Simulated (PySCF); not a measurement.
A species of formula C4H3BrS has this rotational fingerprint, computed with PBE0-D3(BJ)/def2-TZVP geometry optimisation, gas phase in PySCF:

```
Rotational constants : A = 7186, B = 939.2, C = 830.6 MHz
Dipole components    : |μa| = 1.28 D, |μb| = 0.38 D, |μc| = 0.00 D
Inertial defect      : 0.00 u·Å²
κ                    : -0.97
```

Question: Which candidate fits, each taken in the one conformer that was computed?
A. 2-bromothiophene (`BrC1=CC=CS1`)
B. 3-bromothiophene (`BrC1=CSC=C1`)

Answer: B. It is Brc1ccsc1, a near-prolate asymmetric top, point group Cs. The candidates at the same level (rigid rotor, commonest isotopes):

```
   SMILES  A (MHz)  B (MHz)  C (MHz)  μa (D)  μb (D)  μc (D)  Δ (u·Å²)  point group                        rotor
Brc1cccs1     5470     1145    947.1    1.45    0.59    0.00      0.00           Cs  near-prolate asymmetric top
Brc1ccsc1     7186    939.2    830.6    1.28    0.38    0.00      0.00           Cs  near-prolate asymmetric top
```

`Brc1cccs1` has A 24 % too low. In the right answer the mirror of this Cs structure is the ab plane, so μc vanishes by symmetry. No structure here is proved a minimum.

Run times: of two timed runs behind this (PBE0-D3(BJ)/def2-TZVP geometry optimisation; inputs of 9 atoms), the shorter took 2.1 min of wall time and the longer 3.2 min, on one thread of Arm Neoverse V1 or Arm Neoverse V2. The hosts were shared, so the times are rough.
